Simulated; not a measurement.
Relaxation of a periodic cell of 17 atoms, Si₁₆P (host Si, host structure diamond, interstitial P), to a largest force component of 0.08 eV/Å in at most 25 steps.

The calculation used an electronic-structure code, DFT PBE-D3(BJ), scalar-relativistic, plane waves, PAW. Settings: PAW set soft_1, cutoff 420 eV, k mesh 2x2x2, fermi-dirac smearing 0.02 eV, spin collinear.

```xyz
17
Lattice="0.0000 5.4300 5.4300 5.4300 0.0000 5.4300 5.4300 5.4300 0.0000" Properties=species:S:1:pos:R:3
Si 0.000 0.000 0.000
Si 1.357 1.357 1.357
Si 2.715 2.715 0.000
Si 4.072 4.072 1.357
Si 2.715 0.000 2.715
Si 4.072 1.357 4.072
Si 5.430 2.715 2.715
Si 6.787 4.072 4.072
Si 0.000 2.715 2.715
Si 1.357 4.072 4.072
Si 2.715 5.430 2.715
Si 4.072 6.787 4.072
Si 2.715 2.715 5.430
Si 4.072 4.072 6.787
Si 5.430 5.430 5.430
Si 6.787 6.787 6.787
P 5.405 8.142 5.445
```

Where does it end, and by what steps?

The forces met the threshold. The force dipped under the threshold on the way, but the program's further checks kept it going. Limits of this set-up: coarse k mesh, a small cell, in which the defect meets its images. After 11 steps the energy has fallen by 0.109 eV; Si3 moved furthest, 0.05 Å.

| step | energy less start (eV) | largest force component (eV/Å) | accepted |
| --- | --- | --- | --- |
| 0 | 0.0000 | 0.671 | yes |
| 1 | -0.1001 | 0.171 | yes |
| 2 | -0.1077 | 0.018 | yes |
| 3 | -0.1078 | 0.020 | yes |
| 4 | -0.1080 | 0.025 | yes |
| 5 | -0.1019 | 0.165 | no |
| 6 | -0.1083 | 0.021 | yes |
| 7 | -0.0688 | 0.511 | no |
| 8 | -0.1085 | 0.020 | yes |
| 9 | -0.1061 | 0.123 | no |
| 10 | -0.1088 | 0.013 | yes |
| 11 | -0.1088 | 0.022 | yes |

```xyz
17
Lattice="0.0000 5.4300 5.4300 5.4300 0.0000 5.4300 5.4300 5.4300 0.0000" Properties=species:S:1:pos:R:3
Si 0.007 0.048 -0.006
Si 1.369 1.344 1.364
Si 2.663 2.706 -0.008
Si 4.053 4.088 1.376
Si 2.719 -0.002 2.713
Si 4.067 1.346 4.062
Si 5.438 2.707 2.764
Si 6.800 4.079 4.060
Si 0.003 2.710 2.684
Si 1.371 4.082 4.059
Si 2.713 5.427 2.714
Si 4.058 6.771 4.058
Si 2.746 2.710 5.427
Si 4.067 4.077 6.793
Si 5.434 5.399 5.426
Si 6.802 6.773 6.800
P 5.395 8.175 5.459
```

Time of the run: 5.5 min on 1 thread of Arm Neoverse V1, with other jobs on the host, peak memory 0.68 GiB.
